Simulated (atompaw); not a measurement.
# Ranking PAW (atompaw) potentials for polonium (Po)

All share these settings but for the change named:

```json
{
 "Element": "Po (Z = 84)",
 "Generator": "atompaw 4.2.0.5",
 "Type": "PAW",
 "Functional": "PBE",
 "Relativity": "scalar-relativistic",
 "Frozen core": "[Xe] 4f14",
 "Valence charge": "16",
 "Reference configuration": "5d10 6s2 6p4",
 "Partial waves": "6s (bound): rc 2.50 bohr; 6s channel at 1.85 Ry: rc 1.65 bohr; 6p (bound): rc 2.50 bohr; 6p channel at 1.5 Ry: rc 2.50 bohr; 5d (bound): rc 1.15 bohr; 5d channel at -2.05 Ry: rc 1.15 bohr",
 "Local potential": "bessel scheme, radius 2.00 bohr",
 "Core correction": "smooth core density matched at 1.75 bohr",
 "Augmentation charge": "gaussian compensation charge, radius 2.25 bohr; PAW radius 2.50 bohr; waves and projectors: custom rrkj gramschmidtortho"
}
```

Cutoff: the first of the cutoffs (Ry, on a coarse ladder) from which the occupation-weighted sum of valence levels, in a spherical-Bessel basis at the reference potential, stays within 10 and 1 mRy of its value at 400 Ry; the density cutoff is not measured.

The base gives 90 Ry.

Of 7 variants that were run, those that failed, showed a ghost or another fault, or gave nearly equal values are left out.

A variant can come out equal or close to the base.

Q: Rank these variants from softest to hardest (loose cutoff).
A. waves 6s (bound); 6s channel at 1.85 Ry; 6p (bound); 6p channel at 1.5 Ry; 5d (bound); 5d channel at -2.05 Ry; augmentation gaussian compensation charge, radius 2.25 bohr; PAW radius 2.50 bohr; waves and projectors: bloechl
B. wave 5d channel at -2.05 Ry: rc 1.15 bohr becomes 5d channel at -2.05 Ry: rc 2.14 bohr
C. core [Kr] 4d10 4f14 5s2, valence charge 22; reference 5p6 5d10 6s2 6p2.5; waves now 6s (bound): rc 1.90 bohr; 6s channel at -0.5 Ry: rc 1.90 bohr; 5p (bound): rc 1.10 bohr; 6p (bound): rc 1.90 bohr; 5d (bound): rc 1.90 bohr; 5d channel at 0.9 Ry: rc 1.90 bohr; local potential bessel scheme, radius 1.80 bohr; core correction smooth core density matched at 1.50 bohr; augmentation gaussian compensation charge, radius 1.55 bohr; PAW radius 1.90 bohr; waves and projectors: custom rrkj gramschmidtortho

A: A (40 Ry), C (70 Ry), B (90 Ry).

Time and hardware: 4 timed runs behind this took 4.2 to 7.1 s of wall time each, on one thread (processor not recorded).
